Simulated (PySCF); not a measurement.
Order these species by their calculated properties.

Each SMILES stands for a single optimised conformer of the isolated species, non-relativistic unless stated. Electronic properties by PySCF.

The conformers computed, where there is a choice (atom-mapped SMILES and torsion angles):
- `[SiH3:1][NH:2][CH2:3][SiH2:4][SiH3:5]`: Si1–N2–C3–Si4 -148°, N2–C3–Si4–Si5 54°
- `[CH2:1]=[C:2]([Cl:3])[C@@H:4]1[CH2:5][C@@H:6]1[S:7][SiH3:8]`: C1–C2–C4–C5 23°, C5–C6–S7–Si8 -151°
- `[CH3:1][S:2][C@@H:3]([CH3:4])[SiH2:5][F:6]`: C1–S2–C3–C4 74°, S2–C3–Si5–F6 178°
- `[CH2:1]=[CH:2]/[C:3]([CH3:4])=[C:5](\[Cl:6])[S:7][SiH3:8]`: C1–C2–C3–C4 0°, C3–C5–S7–Si8 178°
- `[O:1]=[CH:2][C:3]#[C:4][C:5]#[C:6][SiH2:7][SH:8]`: H–S8–Si7–C6 -60°
- `[CH2:1]=[C:2]([Cl:3])[C@@H:4]1[CH2:5][C@H:6]1[S:7][SiH3:8]`: C1–C2–C4–C5 -147°, C5–C6–S7–Si8 -81°
- `[CH3:1][Si@:2]([OH:3])([SiH3:4])[C:5]#[N:6]`: H–O3–Si2–C1 170°
- `[CH3:1][SiH2:2][SiH2:3][SiH2:4][NH2:5]`: C1–Si2–Si3–Si4 -154°, Si2–Si3–Si4–N5 43°, H–N5–Si4–Si3 -171°, H–N5–Si4–Si3 52°
- `[SiH3:1][NH:2][CH:3]([SiH3:4])[SiH3:5]`: Si1–N2–C3–Si4 43°
- `[CH3:1][S:2][C:3]1=[CH:4][Si@@:5]([CH3:6])([Cl:7])[CH2:8]1`: C1–S2–C3–C4 1°
- `[SiH3:1][CH2:2][NH:3][SiH2:4][SiH3:5]`: Si1–C2–N3–Si4 90°, C2–N3–Si4–Si5 52°

(1) Rank by dipole moment, highest first (CAM-B3LYP/def2-SVPD at GFN2-xTB geometries).
A. `Cl[Si@H]1SCC12CCC2`
B. `C=C/C(C)=C(\Cl)S[SiH3]`
C. `[SiH3]NC[SiH2][SiH3]`
D. `C=C(Cl)[C@@H]1C[C@@H]1S[SiH3]`
E. `S(C)[C@@H](C)[SiH2]F`

(2) Rank by smallest rotational constant, lowest first (GFN2-xTB).
A. `C1[C@@H](C(=C)Cl)[C@H]1S[SiH3]`
B. `C(C#C[SiH2]S)#CC=O`
C. `Cl[Si@H]1SCC21CCC2`
D. `C=C/C(C)=C(\Cl)S[SiH3]`
E. `C=C(Cl)[C@@H]1C[C@H]1S[SiH3]`
F. `C[Si@](O)([SiH3])C#N`

(3) Rank by lowest singlet excitation, lowest first (TDDFT CAM-B3LYP/def2-SVPD at GFN2-xTB geometries).
A. `C=C(Cl)[C@@H]1C[C@@H]1S[SiH3]`
B. `O=CC#CC#C[SiH2]S`
C. `C[Si@](O)([SiH3])C#N`
D. `[SiH3]NC[SiH2][SiH3]`
E. `C/C(=C(/Cl)S[SiH3])C=C`
F. `C[SiH2][SiH2][SiH2]N`
G. `CS[C@@H](C)[SiH2]F`

(4) Give the two extremes of that set as wavelengths.

(5) Rank by static isotropic polarisability, lowest first (CAM-B3LYP/def2-SVPD at GFN2-xTB geometries).
A. `[SiH3]NC([SiH3])[SiH3]`
B. `C=C(Cl)[C@@H]1C[C@@H]1S[SiH3]`
C. `CSC1=C[Si@@](C)(Cl)C1`
D. `[SiH3]NC[SiH2][SiH3]`
E. `CS[C@@H](C)[SiH2]F`
F. `C[Si@](O)([SiH3])C#N`
G. `C(/C)(=C(\Cl)S[SiH3])C=C`

(6) Rank by HOMO–LUMO gap, highest first (CAM-B3LYP/def2-SVPD at GFN2-xTB geometries).
A. `C[Si@](O)([SiH3])C#N`
B. `[SiH3]CN[SiH2][SiH3]`
C. `C[C@@H]([SiH2]F)SC`
D. `C[SiH2][SiH2][SiH2]N`
E. `C=C(Cl)[C@@H]1C[C@@H]1S[SiH3]`

(7) By how much do the two ends of that ranking differ?

(8) Rank by electronic spatial extent ⟨r²⟩ about the centre of nuclear charge, lowest first (CAM-B3LYP/def2-SVPD at GFN2-xTB geometries).
A. `[SiH3]NC([SiH3])[SiH3]`
B. `C=C(Cl)[C@@H]1C[C@H]1S[SiH3]`
C. `[SiH3]CN[SiH2][SiH3]`
D. `[SiH3]S[C@H]1C[C@H]1C(=C)Cl`
E. `C[Si@](O)([SiH3])C#N`

Answers

(1) A (2.53 D), E (1.92 D), D (1.13 D), C (0.90 D), B (0.14 D).

(2) B (0.333 GHz), E (0.492 GHz), D (0.560 GHz), A (0.678 GHz), C (0.753 GHz), F (1.355 GHz).

(3) B (3.58 eV), E (4.84 eV), G (5.26 eV), D (5.59 eV), A (5.72 eV), F (5.89 eV), C (6.40 eV).

(4) `O=CC#CC#C[SiH2]S`: 346 nm; `C[Si@](O)([SiH3])C#N`: 194 nm.

(5) E (83.0 au), F (84.9 au), A (100.5 au), D (104.7 au), B (115.5 au), C (119.4 au), G (132.8 au).

(6) A (9.82 eV), D (9.28 eV), E (8.91 eV), C (8.59 eV), B (8.49 eV).

(7) By 1.33 eV, between `C[Si@](O)([SiH3])C#N` and `[SiH3]CN[SiH2][SiH3]`.

(8) E (1012 bohr²), A (1101 bohr²), C (1334 bohr²), D (1752 bohr²), B (2229 bohr²).

Time and hardware: 12 timed runs behind this (TDDFT CAM-B3LYP/def2-SVPD; inputs of 12 to 17 atoms) took 35 s to 2.5 min of wall time each (median 70 s), on one thread of various Arm Neoverse processors. The hosts were shared with other jobs, which can slow a run.
